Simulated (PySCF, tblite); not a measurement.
Isomers of C3H11FOSi3, one GFN2-xTB conformer each. Single-point energies are computed at PBE0/pcSseg-1 (PySCF, gas phase, no added dispersion term), electronic only.

```json
{"SMILES": "C[Si@@H]([SiH3])[SiH2][C@@H](F)C=O", "GFN2-xTB relative energy (kcal/mol)": "95.7"}
{"SMILES": "C[SiH](C)[SiH2][Si@@H](F)C=O", "GFN2-xTB relative energy (kcal/mol)": "66.8"}
{"SMILES": "F[C@@H]1C[Si@H](O[SiH3])C[SiH2]1", "GFN2-xTB relative energy (kcal/mol)": "0.0"}
```

Conformers: `[CH3:1][Si@@H:2]([SiH3:3])[SiH2:4][C@@H:5]([F:6])[CH:7]=[O:8]` with C1–Si2–Si4–C5 -172°, Si2–Si4–C5–F6 -50°, Si4–C5–C7–O8 70°; `[CH3:1][SiH:2]([CH3:3])[SiH2:4][Si@@H:5]([F:6])[CH:7]=[O:8]` with C1–Si2–Si4–Si5 79°, Si2–Si4–Si5–F6 -155°, Si4–Si5–C7–O8 43°; `[F:1][C@@H:2]1[CH2:3][Si@H:4]([O:5][SiH3:6])[CH2:7][SiH2:8]1` with C3–Si4–O5–Si6 -50°, F1–C2–C3–Si4 -79°, C2–C3–Si4–O5 78°, C3–Si4–C7–Si8 22°, Si4–C7–Si8–C2 -4°.

Question: What does PBE0/pcSseg-1 give for the same structures?

Answer: 
```
                            SMILES  PBE0/pcSseg-1 E (Eh)  PBE0/pcSseg-1 (kcal/mol)  GFN2-xTB (kcal/mol)  point group
  F[C@@H]1C[Si@H](O[SiH3])C[SiH2]1           -1163.81725                       0.0                  0.0           C1
      C[SiH](C)[SiH2][Si@@H](F)C=O           -1163.78841                      18.1                 66.8           C1
C[Si@@H]([SiH3])[SiH2][C@@H](F)C=O           -1163.70982                      67.4                 95.7           C1
```

Both levels put the same isomer lowest; measured from each level's own lowest isomer, the values differ by up to 48.7 kcal/mol (C[SiH](C)[SiH2][Si@@H](F)C=O: 66.8 against 18.1). As drawn, the lowest has an Si–O bond, which the highest lacks; the highest has a C=O bond and an Si–Si bond, which the lowest lacks.

Question: Which frontier levels, dipoles and rotational constants go with these structures?

Answer: 
| SMILES | HOMO (eV, PBE0/pcSseg-1) | LUMO (eV) | dipole (D) | A, B, C (MHz) |
| --- | --- | --- | --- | --- |
| F[C@@H]1C[Si@H](O[SiH3])C[SiH2]1 | -7.86 | 0.31 | 1.68 | 1638, 919.4, 811.7 |
| C[SiH](C)[SiH2][Si@@H](F)C=O | -7.17 | -1.87 | 0.88 | 1616, 714.9, 607.7 |
| C[Si@@H]([SiH3])[SiH2][C@@H](F)C=O | -7.62 | -1.27 | 2.36 | 1360, 778.1, 640.2 |

Question: What happens when harmonic zero-point energies from GFN2-xTB frequencies are added?

Answer: 
```json
{"SMILES": "F[C@@H]1C[Si@H](O[SiH3])C[SiH2]1", "ZPE (kcal/mol)": "79.7", "electronic (kcal/mol)": "0.0", "with ZPE (kcal/mol)": "0.0"}
{"SMILES": "C[SiH](C)[SiH2][Si@@H](F)C=O", "ZPE (kcal/mol)": "79.6", "electronic (kcal/mol)": "18.1", "with ZPE (kcal/mol)": "18.1"}
{"SMILES": "C[Si@@H]([SiH3])[SiH2][C@@H](F)C=O", "ZPE (kcal/mol)": "76.9", "electronic (kcal/mol)": "67.4", "with ZPE (kcal/mol)": "64.6"}
```

The zero-point energies span 2.8 kcal/mol. The order is unchanged.

Wall-clock times with 19 atoms in the input: PBE0/pcSseg-1 NMR shielding in PySCF (3 runs), 76 to 80 s each. They ran on one thread of Arm Neoverse N1. The times give a sense of scale. The hosts were shared with other jobs, which can slow a run.
